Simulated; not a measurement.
Trend from Rf4+ to Hs4+: ionisation energy by Delta-SCF between NIST ground configurations, and size. Method: scalar-relativistic Kohn-Sham, r2SCAN, spin-polarised, spherical densities, finite nucleus; open shells are filled with parallel spins first (spin-orbit coupling, left out, can overturn this in heavy ions); meta-GGA in the generalised Kohn-Sham scheme; Fermi nuclear charge, rms radius of each element as measured or else 0.836 A^(1/3) + 0.57 fm; computed with a radial shooting solver on a logarithmic mesh with Libxc functionals.

species  configuration  configuration of the ion  IE (eV)  NIST (eV)       kind  -e(HOMO) (eV)  outermost  <r> outermost (bohr)  r at 0.001 e/bohr^3 (bohr)
Rf4+         [Rn] 5f14                 [Rn] 5f13   65.929         64     theory    56.606 (5f)         6p                  1.42                        3.03
Db4+     [Rn] 5f14 6d1                 [Rn] 5f14   43.558         43     theory    38.236 (6d)         6d                  1.94                        3.24
Sg4+     [Rn] 5f14 6d2             [Rn] 5f14 6d1   46.464       47.2  semi-emp.    40.873 (6d)         6d                  1.87                        3.34
Bh4+     [Rn] 5f14 6d3             [Rn] 5f14 6d2   49.197       49.0  semi-emp.    43.395 (6d)         6d                  1.80                        3.38
Hs4+     [Rn] 5f14 6d4             [Rn] 5f14 6d3   51.828       51.2  semi-emp.    45.830 (6d)         6d                  1.74                        3.38

Reference values: NIST Atomic Spectra Database (exp. = measured, semi-emp. = semi-empirical, theory = theoretical value adopted there). Open shells are spherical and high-spin; term and fine-structure splittings are not resolved. Spin-orbit splitting is averaged out at the scalar-relativistic level.

Timing: 10 timed runs behind this took 0.28 to 0.32 s of wall time each (median 0.29 s), on one thread (processor not recorded).
